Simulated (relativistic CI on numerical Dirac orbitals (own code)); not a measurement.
# Forbidden transitions in Lr¹³⁺

These numbers are calculated, not measured: Dirac-Coulomb-Breit CI, separate exchange-only KLI orbitals for each configuration, model QED (radiative potential, 1s self-energy scaled to tabulated hydrogen-like ionisation energies), unscaled Slater integrals (own radial code, finite nucleus).

Configuration list (outside the closed core [Xe] 4f14 5d10): 5f⁴6s²6p⁶, 5f⁶6s²6p⁴, 5f⁶6p⁶, 5f⁵6s6p⁶, 5f⁶6s6p⁵, 5f³6s²6p⁶6d, 5f³6s²6p⁶5g, 5f³6s²6p⁶7s, 5f³6s²6p⁶7p, 5f²6s²6p⁶7s², 5f³6s²6p⁶8s, 5f⁴6p⁶7s². Levels of other configurations are missing.

```tsv
λ vac (Å)	Lower	Upper	Type	A (s⁻¹)	E lower (cm⁻¹)	E upper (cm⁻¹)
1908.3	5f⁶6s²6p⁴ ⁷P2 [1]	5f⁶6s²6p⁴ ⁵D2 [26]	M1	6.96e+01	0.0	52402.1
2381.5	5f⁶6s²6p⁴ ⁷P2 [1]	5f⁶6s²6p⁴ ⁷F2 [19]	M1	2.65e+01	0.0	41990.9
2423.1	5f⁶6s²6p⁴ ⁷P2 [1]	5f⁶6s²6p⁴ ⁵F1 [18]	M1	4.98e+01	0.0	41268.7
2429.4	5f⁶6s²6p⁴ ⁹D3 [2]	5f⁶6s²6p⁴ ⁵G3 [27]	M1	5.26e+01	11277.7	52440.7
2431.6	5f⁶6s²6p⁴ ⁹D3 [2]	5f⁶6s²6p⁴ ⁵D2 [26]	M1	5.67e+01	11277.7	52402.1
2476.1	5f⁶6s²6p⁴ ⁹D3 [2]	5f⁶6s²6p⁴ ⁷G4 [25]	M1	8.51e+00	11277.7	51663.6
2605.8	5f⁶6s²6p⁴ ⁷P2 [1]	5f⁶6s²6p⁴ ⁵D1 [16]	M1	5.57e+01	0.0	38376.3
2703.4	5f⁶6s²6p⁴ ⁷P2 [1]	5f⁶6s²6p⁴ ⁵G2 [14]	M1	8.24e+01	0.0	36990.2
2842.2	5f⁶6s²6p⁴ ⁹D3 [2]	5f⁶6s²6p⁴ ⁷D3 [20]	M1	1.21e+01	11277.7	46462.0
2850.6	5f⁶6s²6p⁴ ⁹D2 [3]	5f⁶6s²6p⁴ ⁵D2 [26]	M1	6.64e+01	17322.2	52402.1
2871.2	5f⁶6s²6p⁴ ⁹D4 [4]	5f⁶6s²6p⁴ ⁵D3 [30]	M1	4.33e+02	19783.9	54613.1
3062.1	5f⁶6s²6p⁴ ⁹D4 [4]	5f⁶6s²6p⁴ ⁵G3 [27]	M1	4.62e+01	19783.9	52440.7
3136.8	5f⁶6s²6p⁴ ⁹D4 [4]	5f⁶6s²6p⁴ ⁷G4 [25]	M1	9.19e+00	19783.9	51663.6
3255.9	5f⁶6s²6p⁴ ⁹D3 [2]	5f⁶6s²6p⁴ ⁷F2 [19]	M1	7.54e+02	11277.7	41990.9
3661.5	5f⁶6s²6p⁴ ⁹F5 [8]	5f⁶6s²6p⁴ ⁷G6 [29]	M1	8.79e+00	26229.7	53541.3
3852.0	5f⁶6s²6p⁴ ⁷F1 [6]	5f⁶6s²6p⁴ ⁵D0 [24]	M1	8.58e+02	24078.7	50039.1
4053.7	5f⁶6s²6p⁴ ⁹D2 [3]	5f⁶6s²6p⁴ ⁷F2 [19]	M1	1.04e+02	17322.2	41990.9
4153.0	5f⁶6s²6p⁴ ⁷P2 [1]	5f⁶6s²6p⁴ ⁷F1 [6]	M1	6.28e+02	0.0	24078.7
4176.0	5f⁶6s²6p⁴ ⁹D2 [3]	5f⁶6s²6p⁴ ⁵F1 [18]	M1	9.91e+01	17322.2	41268.7
4507.2	5f⁶6s²6p⁴ ⁹G6 [9]	5f⁶6s²6p⁴ ⁷G6 [29]	M1	3.76e+01	31354.6	53541.3
4518.0	5f⁶6s²6p⁴ ⁹D3 [7]	5f⁶6s²6p⁴ ⁷G2 [22]	M1	3.06e+01	25970.6	48104.4
4880.1	5f⁶6s²6p⁴ ⁹D3 [7]	5f⁶6s²6p⁴ ⁷D3 [20]	M1	1.49e+02	25970.6	46462.0
5050.9	5f⁶6s²6p⁴ ⁷G4 [10]	5f⁶6s²6p⁴ ⁵G3 [27]	M1	3.69e+01	32642.3	52440.7
5084.4	5f⁶6s²6p⁴ ⁹D2 [3]	5f⁶6s²6p⁴ ⁵G2 [14]	M1	3.41e+02	17322.2	36990.2
5257.3	5f⁶6s²6p⁴ ⁷G4 [10]	5f⁶6s²6p⁴ ⁷G4 [25]	M1	4.12e+01	32642.3	51663.6
5582.8	5f⁶6s²6p⁴ ⁷F1 [6]	5f⁶6s²6p⁴ ⁷F2 [19]	M1	1.46e+02	24078.7	41990.9
5592.2	5f⁶6s²6p⁴ ⁷H8 [11]	5f⁶6s²6p⁴ ⁹G8 [28]	M1	1.40e+02	34898.2	52780.2
5772.9	5f⁶6s²6p⁴ ⁷P2 [1]	5f⁶6s²6p⁴ ⁹D2 [3]	M1	2.07e+02	0.0	17322.2
5817.3	5f⁶6s²6p⁴ ⁷F1 [6]	5f⁶6s²6p⁴ ⁵F1 [18]	M1	2.05e+02	24078.7	41268.7
5839.3	5f⁶6s²6p⁴ ⁵D0 [5]	5f⁶6s²6p⁴ ⁵D1 [16]	M1	1.89e+02	21250.9	38376.3
5906.4	5f⁶6s²6p⁴ ⁹G7 [12]	5f⁶6s²6p⁴ ⁹G8 [28]	M1	1.21e+01	35849.4	52780.2
6242.1	5f⁶6s²6p⁴ ⁹D3 [7]	5f⁶6s²6p⁴ ⁷F2 [19]	M1	2.29e+01	25970.6	41990.9
6383.2	5f⁶6s²6p⁴ ⁷G6 [15]	5f⁶6s²6p⁴ ⁷G6 [29]	M1	2.79e+01	37875.1	53541.3
6806.0	5f⁶6s²6p⁴ ⁹D3 [2]	5f⁶6s²6p⁴ ⁹D3 [7]	M1	4.97e+01	11277.7	25970.6
7129.7	5f⁶6s²6p⁴ ⁵D1 [16]	5f⁶6s²6p⁴ ⁵D2 [26]	M1	5.22e+01	38376.3	52402.1
7745.0	5f⁶6s²6p⁴ ⁷F1 [6]	5f⁶6s²6p⁴ ⁵G2 [14]	M1	2.39e+01	24078.7	36990.2
7777.0	5f⁶6s²6p⁴ ⁹D4 [4]	5f⁶6s²6p⁴ ⁷G4 [10]	M1	1.30e+01	19783.9	32642.3
8381.3	5f⁶6s²6p⁴ ⁵H7 [17]	5f⁶6s²6p⁴ ⁹G8 [28]	M1	2.03e+01	40848.9	52780.2
8867.0	5f⁶6s²6p⁴ ⁷P2 [1]	5f⁶6s²6p⁴ ⁹D3 [2]	M1	7.28e+01	0.0	11277.7
10279.5	5f⁶6s²6p⁴ ⁵D1 [16]	5f⁶6s²6p⁴ ⁷G2 [22]	M1	3.50e+01	38376.3	48104.4
10557.7	5f⁶6s²6p⁴ ⁵G2 [14]	5f⁶6s²6p⁴ ⁷D3 [20]	M1	3.67e+01	36990.2	46462.0
11562.9	5f⁶6s²6p⁴ ⁹D2 [3]	5f⁶6s²6p⁴ ⁹D3 [7]	M1	3.34e+01	17322.2	25970.6
11756.2	5f⁶6s²6p⁴ ⁹D3 [2]	5f⁶6s²6p⁴ ⁹D4 [4]	M1	4.37e+01	11277.7	19783.9
14988.7	5f⁶6s²6p⁴ ⁹D3 [7]	5f⁶6s²6p⁴ ⁷G4 [10]	M1	1.91e+01	25970.6	32642.3
15513.9	5f⁶6s²6p⁴ ⁹D4 [4]	5f⁶6s²6p⁴ ⁹F5 [8]	M1	1.94e+01	19783.9	26229.7
```

Terms are leading LS components. Brackets give the number of a level in order of energy, since labels repeat. The list gives strong lines, with weight on those to low levels, among the lowest 400 of 9903 levels, so that lines to higher ones, which can be the strongest, are missing. Levels whose partners in the same complex of configurations lie outside the list can be far off, and so can their lines. Rates are taken at the computed energies, electric ones in the length gauge.

At this charge energies of transitions that change n are usually good to better than 1 %, and those within a shell (Δn = 0) to a few per cent. Terms inside the open d or f shell come out 10 to 20 % too wide with unscaled integrals. Levels and lines within the n = 5 or 6 shells can be off by up to 10 % or somewhat more, and those that change n by about 2 %, since core polarisation is missing. The computed lowest level isn't the tabulated ground level, which NIST ASD gives as 5f4 5I4.

LS names give the leading component of a level, which can be under half, so a name can repeat, a term be missing and a line seem to break the LS rules.

Timing: the run behind this needed 33 s of wall time on one thread (processor not recorded).
